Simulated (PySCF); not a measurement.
Trends in electronic spectra. Computed, not measured: TDDFT CAM-B3LYP/def2-SVPD, vertical, gas phase, core orbitals frozen in the response in PySCF 2.14.0, density-fitted response routines. Geometries: PBE0-D3(BJ)/def2-SVP; one conformer of each isolated species. Triplets are in the Tamm–Dancoff approximation. Atoms past krypton carry core potentials; spin–orbit coupling is left out. Ions are computed without counter-ions or solvent.

Question: Rank by computed HOMO energy, highest first.
A. `[H][Cu]<-[PH3]`
B. `CC(C)BNC`
C. `[O+]#[C-]->[Ag+](<-[C-]#[O+])<-[C-]#[O+]`
D. `CS(=O)(=O)C(F)(F)F`
E. `[Cl][Nb]([Cl])([Cl])([Cl])[Cl]`
F. `[SiH3]O[C@H]1COCC[SiH2]1`
G. `CC[SiH2]CC`
H. `[CH3][V]([CH3])([CH3])=[Se]`

Answer: A (-7.46 eV), H (-8.32 eV), F (-8.59 eV), B (-9.04 eV), G (-9.44 eV), E (-10.57 eV), D (-10.70 eV), C (-16.07 eV).

```tsv
SMILES	HOMO (eV)	gap (eV)	first f ≥ 0.01 (nm)	LUMO (eV)	T1 (eV)	S1 mainly
[H][Cu]<-[PH3]	-7.46	7.63	276	0.17	3.96	H→L/L+1 (≥90%)
[CH3][V]([CH3])([CH3])=[Se]	-8.32	6.92	382	-1.41	2.04	H-1/H→L/L+1 (≥94%)
[SiH3]O[C@H]1COCC[SiH2]1	-8.59	9.53	163	0.94	6.08	H→L (83%)
CNBC(C)C	-9.04	10.16	163	1.13	5.94	H→L (73%)
CC[SiH2]CC	-9.44	10.75	157	1.31	7.53	H→L (88%)
[Cl][Nb]([Cl])([Cl])([Cl])[Cl]	-10.57	7.04	317	-3.53	3.18	H→L/L+1 (61%)
CS(=O)(=O)C(F)(F)F	-10.70	11.38	148	0.69	7.46	H→L+1 (41%)
[O+]#[C-]->[Ag+](<-[C-]#[O+])<-[C-]#[O+]	-16.07	9.88	178	-6.20	5.67	H→L (98%)
```

H and L stand for HOMO and LUMO. A slash joins orbitals within 0.01 eV of each other, whose weights are summed (≥ marks a lower bound).

Run times: 8 timed runs behind this (TDDFT CAM-B3LYP/def2-SVPD; inputs of 6 to 20 atoms) needed 7.7 s to 9.9 min of wall time each (median 2.1 min), on one thread of AMD EPYC or Arm Neoverse N1 (where recorded). Some hosts were shared with other jobs.
